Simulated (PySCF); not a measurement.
C₄H₉O, charge -1, singlet, geometry from GFN2-xTB (a state made from the parent by changing its charge) (in this run its highest filled SCF level lies above zero, so its values depend strongly on the basis, on diffuse functions most of all). Base run: PBE/6-31G (PySCF).

Here is a job for PySCF.
```python
from pyscf import gto, scf, dft

mol = gto.Mole()
mol.atom = '''
    C     2.332188   -0.102224    0.030007
    C     0.870629   -0.440326   -0.248995
    C    -0.058866    0.758330   -0.162425
    C    -1.563589    0.264713   -0.208188
    O    -1.904385   -0.581487    0.711625
    H     2.700374    0.631651   -0.688668
    H     2.440838    0.319133    1.028525
    H     2.962160   -0.991019   -0.037132
    H     0.501031   -1.168336    0.476973
    H     0.784252   -0.890412   -1.243046
    H     0.098950    1.271254    0.790926
    H     0.134277    1.469103   -0.976678
    H    -2.173948    1.249276   -0.213414
    H    -1.695027   -0.121713   -1.292883
'''
mol.basis = '6-31g'
mol.charge = -1
mol.spin = 0
mol.verbose = 4
mol.build()

mf = dft.RKS(mol)
mf.xc = 'pbe'
mf.kernel()
mo_i, mo_e, stable_i, stable_e = mf.stability(internal=True, external=True, return_status=True, nroots=6, tol=1e-6)
print('internally stable:', stable_i, ' externally stable:', stable_e)
if not stable_e:
    umf = mf.to_uhf() if not hasattr(mf, 'xc') else mf.to_uks()
    umf.scf_summary = {}
    umf.kernel(umf.make_rdm1(mo_e, umf.mo_occ))
mf.analyze()
```

The bond that is stretched is that between atoms 10 and 2. A test that says stable can miss a lower solution.

The base run was repeated with changes; each row names its change, and settings that it needs were set with it.

```
change       ΔE vs base (kcal/mol)  <S^2>  HOMO-LUMO gap (eV)   stability test says        outcome
-----------  ---------------------  -----  ------------------  --------------------  -------------
base                         0.000  0.000                3.26                stable      converged
bond × 1.25                  13.92  0.000                2.80                stable      converged
bond × 1.5                   38.47  0.000                1.49                stable      converged
bond × 1.8                    63.6  0.000                0.64                stable      converged
bond × 2.2                    86.0  0.000                0.23  external instability      converged
bond × 3.0                       -      -                   -                     -  not converged
```

Where a bond breaks into two radicals, a solution with restricted orbitals usually stops being the lowest and lies too high; an unrestricted one lies lower at the price of spin contamination, which <S^2> shows.
